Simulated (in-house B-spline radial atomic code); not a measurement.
Orbital energies and mean radii along the 36-electron series, configuration [Ar] 3d10 4s2 4p6. The effective charge is n√(-2ε), a non-relativistic measure. Computed with an all-electron radial atomic-structure program (B-spline basis): Dirac-Hartree-Fock, average of the configuration, finite nuclei.

For ions that NIST doesn't list, the configuration is carried over from the isoelectronic series.

| ion | Z | energy of 3s1/2 (Eh) | mean radius of 3s1/2 (bohr) | energy of 4s1/2 (Eh) | mean radius of 4s1/2 (bohr) | energy of 3d3/2 (Eh) | mean radius of 3d3/2 (bohr) | energy of 3p3/2 (Eh) | mean radius of 3p3/2 (bohr) | effective charge of 3s1/2 |
| --- | --- | --- | --- | --- | --- | --- | --- | --- | --- | --- |
| Bh71+ | 107 | -499.07 | 0.11405 | -239.02 | 0.22954 | -380.01 | 0.10826 | -405 | 0.12658 | 94.78 |
| Hs72+ | 108 | -513.57 | 0.11225 | -246 | 0.22603 | -389.72 | 0.10694 | -415.05 | 0.1251 | 96.147 |
| Mt73+ | 109 | -528.39 | 0.11048 | -253.12 | 0.22258 | -399.56 | 0.10564 | -425.24 | 0.12365 | 97.524 |
| Ds74+ | 110 | -543.57 | 0.10874 | -260.39 | 0.21919 | -409.54 | 0.10437 | -435.56 | 0.12223 | 98.915 |
| Rg75+ | 111 | ? | ? | ? | ? | ? | ? | ? | ? | ? |
| Cn76+ | 112 | -575.06 | 0.10531 | -275.43 | 0.21257 | -429.89 | 0.10191 | -456.6 | 0.11948 | 101.74 |
| Fl78+ | 114 | -608.12 | 0.10198 | -291.14 | 0.20615 | -450.76 | 0.099545 | -478.18 | 0.11683 | 104.62 |
| Mc79+ | 115 | ? | ? | ? | ? | ? | ? | ? | ? | ? |
| Lv80+ | 116 | -642.87 | 0.098724 | -307.55 | 0.19992 | -472.17 | 0.097269 | -500.3 | 0.11428 | 107.57 |
| Ts81+ | 117 | ? | ? | ? | ? | ? | ? | ? | ? | ? |
| Og82+ | 118 | -679.43 | 0.095543 | -324.72 | 0.19387 | -494.12 | 0.095078 | -522.96 | 0.11182 | 110.59 |

(1) Fill in the row of Rg75+.

(2) Fill in the row of Mc79+.

(3) Fill in the row of Ts81+.

(4) How does the screening of 3s1/2 change?

Answers

(1) energy of 3s1/2 (Eh): -559.13; mean radius of 3s1/2 (bohr): 0.10701; energy of 4s1/2 (Eh): -267.83; mean radius of 4s1/2 (bohr): 0.21585; energy of 3d3/2 (Eh): -419.65; mean radius of 3d3/2 (bohr): 0.10313; energy of 3p3/2 (Eh): -446.01; mean radius of 3p3/2 (bohr): 0.12084; effective charge of 3s1/2: 100.32.

(2) energy of 3s1/2 (Eh): -625.28; mean radius of 3s1/2 (bohr): 0.10034; energy of 4s1/2 (Eh): -299.26; mean radius of 4s1/2 (bohr): 0.20301; energy of 3d3/2 (Eh): -461.4; mean radius of 3d3/2 (bohr): 0.098396; energy of 3p3/2 (Eh): -489.17; mean radius of 3p3/2 (bohr): 0.11554; effective charge of 3s1/2: 106.09.

(3) energy of 3s1/2 (Eh): -660.91; mean radius of 3s1/2 (bohr): 0.097125; energy of 4s1/2 (Eh): -316.04; mean radius of 4s1/2 (bohr): 0.19687; energy of 3d3/2 (Eh): -483.08; mean radius of 3d3/2 (bohr): 0.096163; energy of 3p3/2 (Eh): -511.56; mean radius of 3p3/2 (bohr): 0.11304; effective charge of 3s1/2: 109.07.

(4) Z less the effective charge goes from 12.22 at Z = 107 to 7.41 at Z = 118.

Run times: 11 timed runs behind this needed 0.37 to 1.6 s of wall time each (median 0.58 s), on one thread (processor not recorded).
